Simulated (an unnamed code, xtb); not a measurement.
One start, two levels: trisilylamine (intended: SMILES [SiH3]N([SiH3])[SiH3]), bond N2-Si4 stretched by 0.5 A.

```xyz
13

Si    -1.5312     0.7318     0.6523
N     -0.1736    -0.1403    -0.0109
Si     0.3331    -1.6304     0.7426
Si     1.2107     0.9045    -1.4358
H     -2.5232    -0.2554     1.0707
H     -1.1213     1.5482     1.7988
H     -2.0590     1.5889    -0.4065
H     -0.8735    -2.3595     1.1269
H      1.1042    -2.3790    -0.2462
H      1.1567    -1.3584     1.9263
H      2.1852     1.7232    -0.7054
H      1.8995    -0.1240    -2.2114
H      0.3927     1.7503    -2.3018
```
Charge 0, spin multiplicity 1.

With GFN2-xTB (xtb 6.7.1) the first stationary point (minimum) lies 29.5 kcal/mol below the start; the intended bonds are there; point group Cs (close to C3v).

Question: What does PBE0/def2-TZVP, restricted (unnamed code) give from the same start?

Answer: The same connectivity: the first stationary point (minimum) lies 37.8 kcal/mol below the start; the intended bonds are there; point group C3h.
Bonds (Å): Si1–N2 1.737, Si1–H5 1.488, Si1–H6 1.487, Si1–H7 1.487, N2–Si3 1.737, N2–Si4 1.737, Si3–H8 1.487, Si3–H9 1.488, Si3–H10 1.487, Si4–H11 1.487, Si4–H12 1.487, Si4–H13 1.488; angles (°): N2–Si1–H5 107.3, N2–Si1–H6 111.5, N2–Si1–H7 111.5, H5–Si1–H6 109.2, H5–Si1–H7 109.2, H6–Si1–H7 108.1, Si1–N2–Si3 120.0, Si1–N2–Si4 120.0, Si3–N2–Si4 120.0, N2–Si3–H8 111.5, N2–Si3–H9 107.3, N2–Si3–H10 111.5, H8–Si3–H9 109.2, H8–Si3–H10 108.1 (the first ones only).  Bonds are judged by distance (1.2 times the sum of covalent radii, 1.32 for bridging hydrogen, 1.5 where pieces are held stiffly; atoms across a flat four-ring of two O, N, S or halogen bridges, and doubly bridged s-block atoms, are not joined).
